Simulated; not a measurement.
A set of 12 reactions (ligand exchange), with CCSD(T)/CBS values in kJ/mol:

| reaction | ΔE |
| --- | --- |
| `[OH][Ti]([F])([F])[SH]` + H–F → `[OH][Ti]([F])([F])[F]` + H₂S | -67.0 |
| `[CH3][Al]([SiH3])[Br]` + `FC1NCO1` → `FC1OCN1[SiH3]` + `[CH3][AlH][Br]` | -39.3 |
| `C[SiH2]N[SiH3]` + `O[SiH3]` → `[SiH3]N[SiH2]O[SiH3]` + CH₄ | -132.5 |
| `[F][In]([F])[SiH3]` + `C=C[SiH](C)O` → `C=C[SiH](C)O[SiH3]` + `[F][InH][F]` | -60.3 |
| `BN([SiH3])[SiH2]F` + `BC(=C)O` → `BC(=C)O[SiH2]F` + `BN[SiH3]` | -38.2 |
| `B[SiH]1CC1=C` + `[NH2][Al]([F])[SH]` → `B[NH][Al]([F])[SH]` + `C=C1C[SiH2]1` | -126.9 |
| `O[SiH2]N[SiH](O)Cl` + `C[SiH2]N` → `C[SiH2]N[SiH2]O` + `N[SiH](O)Cl` | -7.3 |
| `[NH2][Ta]([NH2])(=[O])[OH]` + H–F → `[NH2][Ta](=[O])([OH])[F]` + NH₃ | -83.7 |
| `C[Se][SiH2]Cl` + `C=C[SiH](N)Cl` → `C=C[SiH](Cl)N[SiH2]Cl` + `C[SeH]` | 1.4 |
| `F[SiH](F)[AlH2]` + `O[SiH2]O` → `O[SiH2]O[SiH](F)F` + `[AlH3]` | -155.4 |
| `N[SiH2][O][SnH3]` + `OBF` → `N[SiH2]OBF` + `[OH][SnH3]` | 24.5 |
| `[CH3][AlH][C](=N)[SeH]` + `[SiH3]S` → `[CH3][AlH][S][SiH3]` + `N=C[SeH]` | -116.3 |

Calculated with an electronic-structure code (gas phase, PBE0-D4/def2-TZVP geometries, no zero-point term in ΔE). CBS: MP2 limit from def2 TZ/QZ plus the TZ coupled-cluster correction, frozen cores. This one scheme is used for every species. Functionals use def2-TZVPP. def2 core potentials past Kr. For Br, In, Se, Sn, Ta, Ti outer-core shells are correlated without core-valence functions, which leaves a few kJ/mol of doubt a bond. Scalar relativity is left out up to krypton. Each species was taken in one conformer, which may not be the lowest. Close contacts that the SMILES don't draw, and that count in the energies: H···Al 2.02 Å in `B[NH][Al]([F])[SH]`.

Task: Give the mean, mean absolute and largest difference (level minus CCSD(T)/CBS, kJ/mol) for: PBE0-D4, ωB97X-V, ωB97M-V, B2PLYP, PBE, r2SCAN, HF/def2-TZVPP, CCSD/def2-TZVPP, HF/def2-QZVPP, MP2/def2-QZVPP, SCS-MP2/def2-QZVPP, HF/CBS(def2), MP2/CBS(def2), CCSD/CBS(def2). (An estimate is asked.)

Result: Computed: 
```json
{"level": "PBE0-D4", "mean": "3.8", "mean absolute": "6.6", "largest": "17.0"}
{"level": "ωB97X-V", "mean": "-3.6", "mean absolute": "4.8", "largest": "-21.1"}
{"level": "ωB97M-V", "mean": "-4.0", "mean absolute": "4.5", "largest": "-15.2"}
{"level": "B2PLYP", "mean": "-3.1", "mean absolute": "3.7", "largest": "-12.1"}
{"level": "PBE", "mean": "7.8", "mean absolute": "13.0", "largest": "33.1"}
{"level": "r2SCAN", "mean": "-0.9", "mean absolute": "5.2", "largest": "-17.2"}
{"level": "HF/def2-TZVPP", "mean": "-13.8", "mean absolute": "14.0", "largest": "-30.6"}
{"level": "CCSD/def2-TZVPP", "mean": "-3.7", "mean absolute": "3.7", "largest": "-14.4"}
{"level": "HF/def2-QZVPP", "mean": "-14.9", "mean absolute": "15.0", "largest": "-31.7"}
{"level": "MP2/def2-QZVPP", "mean": "-2.0", "mean absolute": "3.3", "largest": "-10.3"}
{"level": "SCS-MP2/def2-QZVPP", "mean": "-4.7", "mean absolute": "4.7", "largest": "-11.7"}
{"level": "HF/CBS(def2)", "mean": "-15.1", "mean absolute": "15.2", "largest": "-31.9"}
{"level": "MP2/CBS(def2)", "mean": "-1.0", "mean absolute": "3.5", "largest": "-10.2"}
{"level": "CCSD/CBS(def2)", "mean": "-2.1", "mean absolute": "2.1", "largest": "-7.8"}
```

The largest T1 diagnostic in the set is 0.024, for `[OH][Ti]([F])([F])[SH]` (customary mark 0.02).

CCSD(T)/CBS is a level of theory with its own doubt, and the functionals carry their triple-zeta basis error, so these figures describe this set and don't rank the functionals.

Wall times of runs on species here (2 to 16 atoms): PBE0-D4/def2-TZVPP single point (47 runs), 0.15 to 15 s each on 2 to 4 threads, plus one NVIDIA H100 GPU for 5 of the runs; wB97X-V/def2-TZVPP single point (47 runs), 0.4 to 32 s each on 2 to 4 threads, plus one NVIDIA H100 GPU for 5 of the runs; CCSD(T)/def2-QZVPP single point (10 runs), 0.75 s to 1.9 min each on 2 to 4 threads, plus one NVIDIA H100 GPU for 3 of the runs; MP2/def2-QZVPP single point (37 runs), 4 to 74 s each on 2 to 4 threads, plus one NVIDIA H100 GPU for 6 of the runs; PBE0-D4/def2-TZVP relaxation (47 runs), 0.6 s to 4.6 min each on 2 to 4 threads, plus one NVIDIA H100 GPU for 7 of the runs; PBE0-D4/def2-TZVP vibrational analysis (32 runs), 1.2 s to 7.6 min each on 2 to 4 threads, plus one NVIDIA H100 GPU for 2 of the runs. They ran on various AMD EPYC, Arm Neoverse and Intel Xeon processors (where recorded). Some hosts and some GPUs were shared, and the program was a development build.
